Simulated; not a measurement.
Reactions of `N=[C](O)[AlH2]`.

Calculated with an electronic-structure code (gas phase, PBE0-D4/def2-TZVP geometries, no zero-point term in ΔE). CCSD(T)/CBS adds triple-zeta CCSD(T) − MP2 to the extrapolated MP2 energy (def2 sets, frozen cores). This one scheme is used for every species. DFT in def2-TZVPP. Elements past krypton have def2 core potentials. For Ga, Te outer-core shells are correlated without core-valence functions, which leaves a few kJ/mol of doubt a bond. Scalar relativity is left out up to krypton. One conformer a species, not always the lowest.

| reaction | r2SCAN-D4 (kcal/mol) | HF/CBS(def2) (kcal/mol) | PBE-D4 (kcal/mol) | CCSD(T)/CBS(def2) (kcal/mol) |
| --- | --- | --- | --- | --- |
| `N=[C](O)[AlH2]` + `COB(C)O` → `CO[B](C)[AlH2]` + `N=C(O)O` | 46.1 | 48.2 | 43.4 | 49.3 |
| `N=[C](O)[AlH2]` + `CCCF` → `CC[CH](F)[AlH2]` + `N=CO` | 6.6 | 7.8 | 6.4 | 7.3 |
| `N=[C](O)[AlH2]` + `BC(=C)O` → `B[C](=C)[AlH2]` + `N=C(O)O` | -7.2 | -12.8 | -4.6 | -7.1 |
| `N=[C](O)[AlH2]` + `[GaH3]` → `N=[C](O)[GaH2]` + `[AlH3]` | 2.6 | 2.5 | 2.4 | 1.5 |
| `N=[C](O)[AlH2]` + `CB[TeH]` → `CB[Te][AlH2]` + `N=CO` | -27.2 | -28.9 | -26.4 | -27.1 |

Largest T1 diagnostic: 0.015, for `N=[C](O)[AlH2]`.

Wall times of runs on species here (4 to 13 atoms): PBE-D4/def2-TZVPP single point (14 runs), 0.4 to 13 s each; PBE0-D4/def2-TZVP vibrational analysis (12 runs), 6 s to 6.5 min each. They ran on 2 to 4 threads of various Arm Neoverse and Intel Xeon processors (where recorded). Some hosts were shared with other jobs. The program was a development build.
